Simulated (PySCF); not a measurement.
This PySCF input asks for the NMR shieldings of SMILES C1[SiH](C(F)(F)F)C[SiH2]1, C$_{3}$H$_{7}$F$_{3}$Si$_{2}$; the geometry comes from PBE0-D3(BJ)/def2-SVP.

```python
import basis_set_exchange as bse
import numpy as np
from pyscf import gto, dft
from pyscf.prop import nmr

atoms = """
F     2.630583    0.450583   -1.412660
C     2.001465    0.351602   -0.231650
F     2.909686   -0.051165    0.670072
F     1.627941    1.598105    0.119774
Si    0.463947   -0.815288   -0.294018
C    -0.904768    0.048703   -1.269299
Si   -1.656746    0.557763    0.413148
C    -0.473387   -0.627246    1.336390
H     0.944017   -2.160105   -0.726977
H    -0.598217    0.841097   -1.967153
H    -1.553605   -0.659487   -1.809911
H    -3.106823    0.227848    0.565936
H    -1.430122    1.992893    0.749331
H     0.096975   -0.225789    2.186674
H    -0.975665   -1.552457    1.661642
"""
names = dict.fromkeys(["F", "C", "Si", "H"], "pcSseg-1")
basis = {el: gto.basis.parse(bse.get_basis(n, elements=[el], fmt="nwchem")) for el, n in names.items()}
mol = gto.M(atom=atoms, basis=basis, charge=0, verbose=0)
mf = dft.RKS(mol, xc="PBE0")
mf.grids.level = 2
mf.grids.alignment = dft.numint.BLKSIZE   # the property module wants whole blocks of grid points
mf.conv_tol = 1e-9
mf.kernel()

calc = nmr.RKS(mf)   # GIAO
C = mf.mo_coeff
Co = C[:, mf.mo_occ > 0]
resp = mf.gen_response(singlet=True, hermi=2)
def vind(x):   # induced exchange potential for any number of trial vectors
    d = np.einsum("pi,xij,qj->xpq", C, 2 * x.reshape(-1, C.shape[1], Co.shape[1]), Co, optimize=True)
    return np.einsum("xpq,pi,qj->xij", resp(d - d.transpose(0, 2, 1)), C, Co, optimize=True).ravel()
mo1, _ = nmr.rhf.solve_mo1(calc, with_cphf=vind)
sigma = calc.kernel(mo1)
for i, s in enumerate(sigma):   # ppm
    w = np.linalg.eigvalsh((s + s.T) / 2)
    print("%2d %-2s iso %8.1f  s11 %8.1f  s22 %8.1f  s33 %8.1f" % (i, mol.atom_pure_symbol(i), w.mean(), *w))
```

Q: What are the results?

A: 
```
 0 F  iso    254.9  s11    160.6  s22    271.6  s33    332.5
 1 C  iso     48.7  s11     45.7  s22     46.2  s33     54.3
 2 F  iso    254.4  s11    160.1  s22    271.4  s33    331.6
 3 F  iso    254.6  s11    158.3  s22    269.3  s33    336.3
 4 Si iso    360.3  s11    335.1  s22    351.7  s33    393.9
 5 C  iso    191.1  s11    178.8  s22    192.1  s33    202.4
 6 Si iso    380.1  s11    347.7  s22    368.0  s33    424.5
 7 C  iso    191.2  s11    178.8  s22    192.6  s33    202.2
 8 H  iso     26.1  s11     23.0  s22     23.7  s33     31.5
 9 H  iso     30.7  s11     25.9  s22     28.1  s33     38.1
10 H  iso     30.7  s11     26.6  s22     27.5  s33     37.9
11 H  iso     26.3  s11     22.6  s22     24.1  s33     32.1
12 H  iso     26.2  s11     23.7  s22     24.1  s33     30.8
13 H  iso     30.7  s11     25.9  s22     28.2  s33     38.0
14 H  iso     30.6  s11     26.5  s22     27.4  s33     38.0
```

These numbers come from an equivalent density-fitted implementation of the same equations, which agrees with the script to about 0.01 ppm for H and up to a few tenths of a ppm for heavy atoms, so last digits may differ.

Size and cost of the density-fitted run: 185 basis functions, 23 s wall time on 1 thread of an Arm Neoverse V2, shared host; peak memory 0.96 GiB.
